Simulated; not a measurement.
Program: an electronic-structure code. Geometries: PBE0-D4/def2-TZVP. ΔE: electronic, gas phase. CBS: MP2 limit from def2 TZ/QZ plus the TZ coupled-cluster correction, frozen cores. This one scheme is used for every species. Functionals use def2-TZVPP. Elements past krypton have def2 core potentials. For Sn outer-core shells are correlated without core-valence functions, which leaves a few kJ/mol of doubt a bond. One conformer a species, not always the lowest.

Reaction (substitution at a C–C bond): `O=C(O)CS` + `[OH][SnH3]` → `SC[O][SnH3]` + `O=CO`

Q: Is it downhill or uphill in electronic energy at CCSD(T)/CBS, and by how much? (Best estimate.)

A: the program gave: Uphill: ΔE = +0.51 eV.

Q: What do these levels give: PBE-D4, MP2/def2-TZVPP, SCS-MP2/def2-TZVPP, CCSD(T)/def2-TZVPP, MP2/def2-QZVPP, MP2/CBS(def2)? (Best estimate.)

A: the program gave: PBE-D4 0.42, MP2/def2-TZVPP 0.53, SCS-MP2/def2-TZVPP 0.52, CCSD(T)/def2-TZVPP 0.50, MP2/def2-QZVPP 0.54, MP2/CBS(def2) 0.54 eV.

Largest T1 diagnostic among the species: 0.016.

The D4 term adds −0.04 eV with B3LYP and −0.02 eV with PBE0; it sums over pairs of atoms, weighted by their polarisabilities, and B3LYP, whose exchange is more repulsive, gets the larger term. From PBE to PBE0 (25 % exact exchange), in def2-TZVPP and without D4, ΔE moves by +0.06 eV.

B3LYP here is the variant with VWN-RPA as its local correlation; programs differ in this.

Wall-clock times of runs on species here (5 to 10 atoms): PBE-D4/def2-TZVPP single point (4 runs), 0.8 to 3.3 s each; PBE0-D4/def2-TZVP relaxation (4 runs), 5.5 to 60 s each; PBE0-D4/def2-TZVP vibrational analysis (3 runs), 21 s to 2.9 min each; CCSD(T)/def2-QZVPP single point (2 runs), 1.9 to 8 min each. They ran on 2 to 4 threads of various AMD EPYC and Arm Neoverse processors. The hosts were shared, so the times are rough. The program was a development build.
